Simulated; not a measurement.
A made-up structure of CH$_{5}$BOSi, closed shell:

```xyz
9
angstrom
B -0.4686 1.2921 -0.2012
C -0.1911 -0.1459 -0.6879
Si 0.5150 -1.0975 0.7471
O -0.2584 -2.0326 1.6556
H 0.4395 2.0570 -0.0466
H 0.0279 -2.8945 1.9964
H -1.0655 -0.6981 -1.0364
H 0.6370 -0.1789 -1.4088
H 1.9687 -0.8319 0.8980
```

It is relaxed with PBE-D4/def2-SVP and then PBE0-D4/def2-TZVP. Atoms count as bonded within 1.22 times the sum of their covalent radii (H–H: 0.88 Å). The end point is not checked to be a true minimum.

Question: Does its bonding change? (A judgement: the text doesn't fix the answer.)

Answer: The calculation gives: Yes. Formed: B1–H9; broken: Si3–H9.

Where it ends: The first stage lowers the energy by 3.98 eV in 47 steps. It ends as CH₅BOSi ([BH2][CH2][Si][OH]):
```json
{"atom": "B1", "x (Å)": "0.5215", "y (Å)": "0.6662", "z (Å)": "0.2236"}
{"atom": "C2", "x (Å)": "0.0246", "y (Å)": "-0.3736", "z (Å)": "-0.7793"}
{"atom": "Si3", "x (Å)": "-0.2651", "y (Å)": "-2.0610", "z (Å)": "0.0776"}
{"atom": "O4", "x (Å)": "0.1034", "y (Å)": "-1.6684", "z (Å)": "1.6492"}
{"atom": "H5", "x (Å)": "-0.2519", "y (Å)": "1.3392", "z (Å)": "0.8422"}
{"atom": "H6", "x (Å)": "0.0217", "y (Å)": "-2.3906", "z (Å)": "2.2772"}
{"atom": "H7", "x (Å)": "-0.9593", "y (Å)": "-0.1858", "z (Å)": "-1.2313"}
{"atom": "H8", "x (Å)": "0.7174", "y (Å)": "-0.6493", "z (Å)": "-1.5856"}
{"atom": "H9", "x (Å)": "1.6922", "y (Å)": "0.7929", "z (Å)": "0.4426"}
```

Labels in which every atom is bracketed show which atoms are joined, not bond orders.

For scale, one of the runs: PBE0-D4/def2-TZVP relaxation, 160 basis functions, launched by `dft run in.yaml --threads 2 --pin off --events-out ev --progress --plain --max-ram 4352MiB`. Hardware: 2 CPU threads of an Arm Neoverse V2, shared host. Wall time about 24 s.
